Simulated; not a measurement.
Reactions of BFH4O2Si (`B[Si](O)(O)F`).

Program: an electronic-structure code. Geometries: PBE0-D4/def2-TZVP. ΔE: electronic, gas phase. CCSD(T)/CBS adds triple-zeta CCSD(T) − MP2 to the extrapolated MP2 energy (def2 sets, frozen cores). This one scheme is used for every species. For As, Ge outer-core shells are correlated without core-valence functions, which leaves a few kJ/mol of doubt a bond. Scalar relativity is left out up to krypton. One conformer a species, not always the lowest.

Q: Order these by ΔE at CCSD(T)/CBS, lowest first. (Best estimate.)
A. `B[Si](O)(O)F` + `CC(C)=O` → `BCC(C)=O` + `O[SiH](O)F`
B. `B[Si](O)(O)F` + `N[SiH3]` → `BN[SiH3]` + `O[SiH](O)F`
C. `B[Si](O)(O)F` + `O[CH2][GeH3]` → `BO[CH2][GeH3]` + `O[SiH](O)F`
D. `B[Si](O)(O)F` + `[SiH3]C[AsH2]` → `B[AsH]C[SiH3]` + `O[SiH](O)F`
E. `B[Si](O)(O)F` + `N=C([SiH3])S` → `BSC(=N)[SiH3]` + `O[SiH](O)F`
F. `B[Si](O)(O)F` + `Cl[SiH]1N[SiH2]1` → `BN1[SiH2][SiH]1Cl` + `O[SiH](O)F`

A: C (-181.9 kJ/mol), B (-172.1 kJ/mol), F (-146.7 kJ/mol), E (-129.8 kJ/mol), D (-57.7 kJ/mol), A (-36.6 kJ/mol).

Largest T1 diagnostic: 0.015, for `BSC(=N)[SiH3]`.

Wall times of runs on species here: PBE0-D4/def2-TZVP vibrational analysis (11 runs), 15 s to 3.5 min each. They ran on 2 to 4 threads of various AMD EPYC and Arm Neoverse processors (where recorded). Some shared hosts; development build.
